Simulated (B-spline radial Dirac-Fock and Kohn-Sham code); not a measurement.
Electron momentum distribution of At⁵⁸⁺: Compton profiles

System: the At⁵⁸⁺ ion, [Ar] 3d9.

The computed values come from a radial finite-basis atomic code: the impulse approximation on Dirac-Fock orbitals of the configuration average with a finite nucleus. pz is in atomic units of momentum; subshell profiles are per electron, for a selection of subshells; open shells are spread over both j values by their weights.

```
  pz   J total   J 3p1/2   J 3d3/2   J 3d5/2
   0    0.7663    0.0369    0.0258    0.0265
0.96    0.7638    0.0369    0.0258    0.0265
 1.4    0.7611    0.0369    0.0258    0.0265
   2    0.7557    0.0368    0.0258    0.0265
   3    0.7424    0.0367    0.0258    0.0265
 4.3    0.7173    0.0360    0.0258    0.0265
 6.3    0.6627    0.0334    0.0256    0.0262
 9.2    0.5588    0.0263    0.0243    0.0249
  13    0.4128    0.0148    0.0203    0.0204
  20    0.2176   0.00308    0.0102   0.00978
  29    0.1021   0.00146   0.00290   0.00263
  42   0.04104   0.00110  0.000439  0.000364
  61   0.01490  0.000373  3.90e-05  2.85e-05
  88  0.005214  7.79e-05  2.65e-06  1.61e-06
 130  0.001517  1.17e-05    < 1e-6    < 1e-6
```

J(0) = 0.7663. The 3p3/2 subshell gives the largest part, 21 %.

Mean momentum ⟨p⟩ by subshell (a.u.): 1s1/2 96.3, 2s1/2 34.5, 2p1/2 45.0, 2p3/2 37.8, 3s1/2 17.9, 3p1/2 21.2, 3p3/2 19.1, 3d3/2 22.9, 3d5/2 22.2.
